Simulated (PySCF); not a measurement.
Species: C5H8AsN.
Geometry (GFN2-xTB, Å), atoms numbered from 1 in this order:
```xyz
15
C5H8AsN angstrom
As     2.733   -0.150    0.583
C      1.335   -0.535   -0.810
N      0.013   -0.177   -0.410
C     -0.854   -0.980    0.260
C     -1.987   -0.264    0.539
C     -1.791    1.031    0.024
C     -0.548    1.052   -0.548
H      1.885   -0.672    1.704
H      2.210    1.229    0.853
H      1.370   -1.604   -1.042
H      1.604    0.013   -1.720
H     -0.608   -2.004    0.474
H     -2.857   -0.623    1.053
H     -2.483    1.850    0.071
H     -0.027    1.842   -1.055
```

Closed-shell single points with PySCF (density fitting; grid level 2 and gas phase unless stated) on one GFN2-xTB geometry.

Question: Rank these settings by the HOMO–LUMO gap, lowest first.
A. revPBE/def2-SVPD
B. BHandHLYP/ANO-RCC-VDZP, IEF-PCM tetrahydrofuran, start guess atom
C. HSE06/def2-SVPD
D. BP86/pcSseg-0, energy threshold 1e-11 Eh, damping 0.3 at the start, DIIS from the seventh cycle
E. PBE0/pcSseg-1
F. PBE0/aug-cc-pVDZ

Answer: A (4.25 eV), D (4.52 eV), C (5.29 eV), F (5.77 eV), E (6.17 eV), B (7.57 eV).

Question: Rank these settings by the dipole moment, lowest first.
A. BHandHLYP/ANO-RCC-VDZP, IEF-PCM tetrahydrofuran, start guess atom
B. revPBE/def2-SVPD
C. BP86/pcSseg-0, energy threshold 1e-11 Eh, damping 0.3 at the start, DIIS from the seventh cycle

Answer: C (0.98 D), B (1.31 D), A (1.67 D).

All figures of these runs:

```tsv
settings	basis functions	SCF cycles	E (Eh)	HOMO (eV)	LUMO (eV)	dipole (D)
revPBE/def2-SVPD	222	13	-2485.2540	-5.09	-0.84	1.31
BHandHLYP/ANO-RCC-VDZP, IEF-PCM tetrahydrofuran, start guess atom	151	11	-2470.1308	-6.83	0.74	1.67
PBE0/aug-cc-pVDZ	246	12	-2485.3756	-6.15	-0.38	1.27
HSE06/def2-SVPD	222	12	-2484.9464	-5.78	-0.49	1.29
PBE0/pcSseg-1	183	12	-2485.1087	-6.14	0.03	1.28
BP86/pcSseg-0, energy threshold 1e-11 Eh, damping 0.3 at the start, DIIS from the seventh cycle	95	20	-2483.1513	-5.25	-0.73	0.98
```

Cycle counts include a coarse-grid stage where the run had one. ANO-RCC sets were contracted for a scalar-relativistic Hamiltonian, but ran non-relativistically here. One conformer (not necessarily the lowest) at the GFN2-xTB geometry, without vibrations or thermal averaging.

Cost: 6 timed runs behind this (inputs of 15 atoms) took 26 s to 1.8 min of wall time each (median 63 s), on one thread of Arm Neoverse N1 or Intel Xeon Platinum 8259CL. Of these: PBE0/pcSseg-1 NMR shielding, 47 s; TDDFT revPBE/def2-SVPD, 63 s; BHandHLYP/ANO-RCC-VDZP indirect spin-spin coupling, 67 s; HSE06/def2-SVPD indirect spin-spin coupling, 1.8 min. The times give a sense of scale, and aren't a controlled comparison. The hosts were shared, so the times are rough.
